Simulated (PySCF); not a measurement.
The 1-electron isoelectronic series, non-relativistic

Calculated with PySCF 2.14 from differences of total energies of unrestricted determinants, without spin-orbit coupling. Each ion has its own even-tempered basis scaled to its charge (16s7p4d4f3g for the first); frozen: nothing. Ionisation energies in eV.

| ion | configuration | UHF | LDA | PBE | PBE0 | r2SCAN | NIST (with spin-orbit, Breit and QED) |
| --- | --- | --- | --- | --- | --- | --- | --- |
| He⁺ | 1s1 (2S) | 54.423 | 52.836 | 54.253 | 54.334 | 54.427 | 54.418 (t) |
| Ne⁹⁺ | 1s1 (2S) | 1360.6 | 1349.9 | 1359.0 | 1359.4 | 1360.6 | 1362.2 (t) |
| Ar¹⁷⁺ | 1s1 (2S) | 4408.2 | 4388.1 | 4405.2 | 4406.0 | 4408.2 | 4426.2 (t) |
| Cr²³⁺ | 1s1 (2S) | 7836.9 | 7809.6 | 7832.8 | 7833.8 | 7836.9 | 7894.8 (t) |
| Ge³¹⁺ | 1s1 (2S) | 13932.2 | 13895.4 | 13926.7 | 13928.1 | 13932.2 | 14119.4 (t) |
| Zr³⁹⁺ | 1s1 (2S) | 21769.1 | 21722.6 | 21762.1 | 21763.9 | 21769.1 | 22236.7 (t) |
| Cd⁴⁷⁺ | 1s1 (2S) | 31347.5 | 31291.4 | 31339.1 | 31341.3 | 31347.5 | 32341.6 (t) |
| Ba⁵⁵⁺ | 1s1 (2S) | 42667.4 | 42601.8 | 42657.6 | 42660.1 | 42667.4 | 44561.6 (t) |
| Pm⁶⁰⁺ | 1s1 (2S) | 50626.8 | 50555.1 | 50616.1 | 50618.8 | 50626.8 | 53346.31 ± 0.14 (t) |
| Er⁶⁷⁺ | 1s1 (2S) | 62912.7 | 62832.6 | 62900.7 | 62903.8 | 62912.7 | 67241.48 ± 0.07 (t) |
| Os⁷⁵⁺ | 1s1 (2S) | 78586.4 | 78496.7 | 78573.1 | 78576.4 | 78586.5 | 85614.42 ± 0.15 (t) |
| Po⁸³⁺ | 1s1 (2S) | 96001.7 | 95902.3 | 95986.9 | 95990.7 | 96001.7 | 106983.4 ± 0.5 (t) |
| Th⁸⁹⁺ | 1s1 (2S) | 110206.1 | 110099.4 | 110190.2 | 110194.2 | 110206.1 | 125250.3 ± 0.7 (t) |
| Cf⁹⁷⁺ | 1s1 (2S) | 130669.0 | 130552.8 | 130651.7 | 130656.1 | 130669.0 | 153124 ± 5 (t) |
| Sg¹⁰⁵⁺ | 1s1 (2S) | 152873.5 | 152747.6 | 152854.8 | 152859.5 | 152873.5 | 185835 ± 11 (t) |

Each ion has its own basis, so a series isn't perfectly smooth.

NIST values marked (s) are semi-empirical, (t) theoretical. Open shells are high-spin determinants of the terms that Hund's rules give.

All relativistic terms are absent from the calculated values; where these lie close to NIST, scalar and spin-orbit shifts of opposite sign can cancel.
